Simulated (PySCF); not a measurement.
C6H13N.
Geometry (GFN2-xTB, Å), atoms numbered from 1 in this order:
```
atom  x, y, z in Å
C1    -2.4881    1.4467   -0.8750
C2    -2.3037    0.4244   -0.0610
C3    -1.7256   -0.8930   -0.4691
C4    -0.3912   -1.1540    0.2357
N5     0.6204   -0.2487   -0.2680
C6     1.8977   -0.3706    0.4049
C7     2.8912    0.6353   -0.1582
H8    -2.2367    1.3861   -1.9212
H9    -2.9021    2.3820   -0.5369
H10   -2.5581    0.5115    0.9887
H11   -2.4222   -1.6919   -0.2025
H12   -1.5616   -0.9133   -1.5468
H13   -0.0550   -2.1747    0.0241
H14   -0.5290   -1.0673    1.3308
H15    0.2815    0.7073   -0.1913
H16    2.2634   -1.3881    0.2303
H17    1.8098   -0.2338    1.4997
H18    2.5615    1.6518    0.0470
H19    3.8706    0.4907    0.2903
H20    2.9722    0.5102   -1.2344
```

Computed with TDDFT PBE0/def2-SVPD, vertical, gas phase, core orbitals frozen in the response in PySCF.

Kohn–Sham orbitals with the atoms that hold most of them (Löwdin shares over 4%, at most four atoms; ? is withheld):

```tsv
orbital	ε (eV)	atoms
LUMO+2	1.29	C7 13%, H10 11%, H11 10%, H14 9%
LUMO+1	0.89	C7 16%, C6 12%, C1 8%, C2 8%
LUMO	0.23	?
HOMO	-6.37	?
HOMO-1	-7.58	C1 37%, C2 34%, C3 7%, C4 5%
HOMO-2	-9.38	C2 17%, C3 16%, C4 11%, C1 9%
HOMO-3	-9.62	C6 16%, C7 12%, C3 10%, C4 10%
```

Give the leading atoms of the LUMO.

C1 (bonded to C and 2 H) 32%; C2 (bonded to 2 C and H) 31%; H8 (bonded to C) 6%; H9 (bonded to C) 6%. By element: carbon 63% or more, hydrogen 12% or more.

Give the leading atoms of the HOMO.

N5 (bonded to 2 C and H) 58%; C6 (bonded to C, N and 2 H) 10%; C4 (bonded to C, N and 2 H) 10%; H17 (bonded to C) 5%. By element: nitrogen 58%, carbon 20% or more, hydrogen 5% or more.

How does S1 compare with the orbital gap of 6.61 eV?

S1 is at 5.55 eV (f = 0.012), 1.06 eV below the gap, made of HOMO→LUMO (98%). Without the coupling terms of the response equations the lowest excitation would equal the gap.

One configuration dominates each of S1 and S2. Which, and how do the shares of the two leading atoms of either orbital change from the occupied to the empty one?

- S1 (5.55 eV, f 0.012), HOMO→LUMO (98%): N5 58% → at most 6%, C6 10% → at most 6%, C1 at most 6% → 32%, C2 at most 6% → 31%
- S2 (6.11 eV, f 0.0043), HOMO→LUMO+1 (94%): N5 58% → at most 8%, C6 10% → 12%, C7 at most 6% → 16%

Löwdin shares depend on the basis, the more so with diffuse functions.

One conformer stands for the species.

Run time: the TDDFT PBE0/def2-SVPD run behind this (20 atoms in its input) took 81 s (wall time) on one thread (processor not recorded).
